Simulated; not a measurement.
Es3+, configuration [Rn] 5f9 7s1 (not the ground configuration). All-electron calculation, scalar-relativistic Kohn-Sham, PBE, spin-polarised, spherical densities, point nucleus; open shells are filled with parallel spins first (spin-orbit coupling, left out, can overturn this in heavy ions). Program: a radial shooting solver on a logarithmic mesh with Libxc functionals.

Normalised radial functions P(r) = r R(r), r in bohr:

```
   r/bohr * 6p down, o 5f down (the largest magnitude, 1.05, reaches the edge; | marks zero, & curves that meet)
 0.002056                             &
 0.002393                             &
 0.002786                             &
 0.003269                             &
 0.003806                             o*
 0.004466                             o*
 0.005199                             o*
 0.006053                             o*
 0.007103                             o *
 0.008269                             o *
 0.009704                             o *
   0.0113                             o  *
  0.01315                             o  *
  0.01543                             o   *
  0.01797                             o   *
  0.02108                             o   *
  0.02455                             o    *
  0.02858                             o    *
  0.03353                             o   *
  0.03904                             |o *
  0.04581                             |o*
  0.05333                             *o
  0.06209                           * | o
  0.07286                         *   |  o
  0.08482                       *     |    o
  0.09875                       *     |     o
   0.1159                       *     |       o
   0.1349                          *  |          o
   0.1583                             |*           o
   0.1843                             |    *        o
   0.2146                             |       *     o
   0.2518                             |        *   o
   0.2931                             |     *  o
    0.344                             *   o
   0.4004                       *  o  |
   0.4662                  *o         |
   0.5471           o    *            |
   0.6369      o            *         |
   0.7474   o                       * |
   0.8701  o                          |       *
    1.013    o                        |                *
    1.189       o                     |                      *
    1.384           o                 |                        *
    1.624               o             |                      *
     1.89                   o         |                  *
    2.201                      o      |            *
    2.583                         o   |       *
    3.007                           o |    *
    3.528                            o| *
    4.107                            o|*
    4.782                             &
    5.611                             &
    6.533                             &
    7.666                             &
    8.924                             &
```

6p down: eigenvalue -55.800 eV, 4 radial nodes at r = 0.0539, 0.153, 0.347, 0.770 bohr, <r> = 1.55 bohr, 90 % of the charge inside 2.22 bohr. 5f down: eigenvalue -38.681 eV, 1 radial node at r = 0.376 bohr, <r> = 1.06 bohr, 90 % of the charge inside 1.67 bohr.

Time and hardware: the run behind this needed 0.38 s of wall time on one thread (processor not recorded).
